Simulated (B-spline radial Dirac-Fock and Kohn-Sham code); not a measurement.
# Cross section and asymmetry of the 6p3/2 subshell of Es⁵⁺

System: einsteinium as Es⁵⁺, configuration [Rn] 5f8. The computed 6p3/2 threshold is 83.44 eV; without correlation, outer thresholds are uncertain by 1 to 2 eV. With an open shell the threshold is an average over the terms of the final ion.

The run's input, task.json:

```json
{"items": [{
  "Z": 99,
  "q": 5,
  "cfg": [[1, 0, 2], [2, 0, 2], [2, 1, 6], [3, 0, 2], [3, 1, 6], [3, 2, 10], [4, 0, 2], [4, 1, 6], [4, 2, 10], [4, 3, 14], [5, 0, 2], [5, 1, 6], [5, 2, 10], [5, 3, 8], [6, 0, 2], [6, 1, 6]],
  "A": 252,
  "rrms": 5.8505,
  "do": ["binding", "quiet", "photo", "scan"],
  "hv": [28.2, 30.5, 52.2, 60.9, 82.2, 325.0, 402.0, 722.0, 817.0, 2630.0, 3600.0, 6600.0, 8620.0, 9740.0, 10800.0, 12700.0, 18700.0, 22400.0, 25900.0, 33700.0, 37000.0, 59000.0, 67300.0, 87500.0]
}]}
```

Command: `python xray_run.py task.json out`

Calculated with a B-spline atomic structure program, using a relativistic central-field model (Hartree-Slater potential of the initial state, Latter tail, multipole expansion of the photon field, Dirac-Fock thresholds). Interchannel coupling and autoionising resonances are not included, so magnitudes near threshold are approximate.

Question: How do σ and β run from threshold to 400 eV kinetic energy?

Answer: The cross section shows no minimum in this range. It is largest at the lowest energy, 0.614 Mb. β ranges from -0.39 (at 104.7 eV) to 1.10.

```csv
kinetic energy (eV),σ (Mb),β
1.5,0.614,1.10
1.9,0.607,1.09
2.3,0.599,1.07
2.9,0.588,1.05
3.7,0.575,1.03
4.6,0.559,0.99
5.7,0.540,0.95
7.2,0.516,0.90
9.0,0.485,0.82
11.2,0.446,0.73
14.0,0.406,0.64
17.5,0.385,0.61
21.9,0.365,0.53
27.4,0.322,0.37
34.2,0.287,0.23
42.8,0.249,0.07
53.5,0.212,-0.11
66.9,0.180,-0.25
83.7,0.151,-0.35
104.7,0.126,-0.39
130.9,0.104,-0.36
163.6,0.0848,-0.28
204.6,0.0687,-0.18
255.8,0.0559,-0.04
319.9,0.0460,0.14
400.0,0.0375,0.33
```

Run: 15 s of CPU time on 1 thread of Intel(R) Xeon(R) Platinum 8488C (shared host), peak memory 0.45 GiB.
